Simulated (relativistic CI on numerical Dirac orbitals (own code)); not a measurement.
# Radial parameters of Rg41+

Method of calculation: Dirac-Coulomb-Breit CI, orbitals from a KLI potential per configuration, a model potential for QED, unscaled Slater integrals (own radial code, finite nucleus).

Slater integrals F^k, G^k are unscaled and averaged over j, outside the closed core [Kr] 4d10 4f14; ζ comes from projecting the Hamiltonian with its Breit term on Σ l·s of the shell.

- 5s2.5p6.5d2: F^2(5d,5d) = 197050, F^4(5d,5d) = 136760, ζ(5d) = 125870 cm⁻¹; <r>(5d) = 0.5229, <r^2>(5d) = 0.3079 (bohr units).
- 5s2.5p6.5d.5f: ζ(5d) = 126070, F^2(5d,5f) = 190420, F^4(5d,5f) = 130830, G^1(5d,5f) = 233270, G^3(5d,5f) = 151480, G^5(5d,5f) = 111600, ζ(5f) = 23801 cm⁻¹; <r>(5d) = 0.523, <r^2>(5d) = 0.308, <r>(5f) = 0.5431, <r^2>(5f) = 0.3347 (bohr units).
- 5s2.5p5.5d3: ζ(5p) = 1.2873e+06, F^2(5d,5d) = 197120, F^4(5d,5d) = 136810, F^2(5p,5d) = 202360, G^1(5p,5d) = 247350, G^3(5p,5d) = 158640, ζ(5d) = 126290 cm⁻¹; <r>(5p) = 0.4834, <r^2>(5p) = 0.2626, <r>(5d) = 0.5227, <r^2>(5d) = 0.3077 (bohr units).

Question: Give the Racah parameters of the d shell in 5s2.5p6.5d2.

Answer: B = F²/49 − 5F⁴/441 = 2471 cm⁻¹ and C = 35F⁴/441 = 10854 cm⁻¹.

Averages of the first 10 configurations, taken without configuration mixing, which lowers the lowest level and can move excited configurations by several eV; other configurations of the list can lie among them:

```csv
Configuration,Parity,States,Average energy above the lowest level (eV)
5s2.5p6.5d2,even,45,51.1
5s2.5p6.5d.5f,odd,140,283.2
5s2.5p5.5d3,odd,720,322.6
5s2.5p6.5d.5g,even,180,492.6
5s2.5p6.5d.6s,even,20,353.5
5s2.5p5.5d2.5f,even,3780,552.8
5s.5p6.5d3,even,240,601.7
5s2.5p6.5f.6s,odd,28,586.8
5s2.5p5.5d2.5g,odd,4860,762.4
5s2.5p6.5d.6p,odd,60,479.7
```

The calculation behind this took 2.8 s of wall time on one thread of Arm Neoverse N1. The host was shared with other jobs, which can slow a run.
